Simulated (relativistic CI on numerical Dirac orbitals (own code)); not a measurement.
Method of calculation: Dirac-Coulomb-Breit CI, separate exchange-only KLI orbitals for each configuration, model QED (radiative potential, 1s self-energy scaled to tabulated hydrogen-like ionisation energies), unscaled Slater integrals (own radial code, finite nucleus).

The strongest absorption lines from the ground level of an ion, among the configurations computed and to levels below about 2530 eV (vacuum wavelength in nm, gf): 1.2237 (0.0061), 1.2298 (0.007), 1.2345 (0.0025), 1.6028 (1.6), 1.6370 (0.013), 1.6415 (1.7), 1.6979 (0.012), 1.7562 (0.42).

Task: Which ion is it?
A. Cm LXXI
B. Cm LXXIII
C. Cm LXXV
D. Hs LXXXV

Result: B. Cm LXXIII has 24 electrons and the ground level 3s²3p⁶3d⁶ ³F4; the strongest line goes to 3s²3p⁵3d⁷ ³F°4. The pattern of lines fixes the number of electrons, and along that sequence the line energies rise steadily with the charge (about as its square where n changes within one kind of shell, about linearly where n is kept but much faster in heavy ions where fine structure, which grows about as Z⁴, sets the gap, and irregularly where shells cross), which fixes Z. Configurations outside the model, such as inner-shell arrays, can give stronger lines. At this charge energies of transitions that change n are usually good to better than 1 %, and those within a shell (Δn = 0) to a few per cent.

LS names give the leading component of a level, which can be under half, so a name can repeat, a term be missing and a line seem to break the LS rules.

Timing: the run behind this took 2.9 s on one thread (processor not recorded).
